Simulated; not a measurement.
The numbers below are computed, except where a source is named.
Species: Hs2.5+. Configuration: [Rn] 5f14 7s2 6d(up 3, down 0.5) (fractional occupations, a model configuration). Code: a radial shooting solver on a logarithmic mesh with Libxc functionals. Model: scalar-relativistic Kohn-Sham, BLYP, spin-polarised, spherical densities, finite nucleus; Fermi nuclear charge, rms radius 5.97 fm (estimated from 0.836 A^(1/3) + 0.57 fm).

Unscreened Slater integrals over Kohn-Sham orbitals (hartree). They are taken over the spin-up orbitals.

F0(7s,7s): 0.37570
F0(7s,6d): 0.41757
G2(7s,6d): 0.14999
F0(7s,5f): 0.47556
G3(7s,5f): 0.024076
F0(6d,6d): 0.49738
F2(6d,6d): 0.26746
F4(6d,6d): 0.17976
F0(6d,5f): 0.61809
F2(6d,5f): 0.18709
F4(6d,5f): 0.094054
G1(6d,5f): 0.070431
G3(6d,5f): 0.061170
G5(6d,5f): 0.048704
F0(5f,5f): 1.1291
F2(5f,5f): 0.57216
F4(5f,5f): 0.37958
F6(5f,5f): 0.28126

Derived for the open shells (J is the average intra-shell exchange parameter used in DFT+U). 6d: Racah B = F2/49 - 5 F4/441 = 0.003420 hartree, C = 35 F4/441 = 0.01427 hartree, C/B = 4.17, F4/F2 = 0.672, J = (F2 + F4)/14 = 0.03194 hartree.

Timing: the calculation behind this needed 0.4 s (wall time) on one thread (processor not recorded).
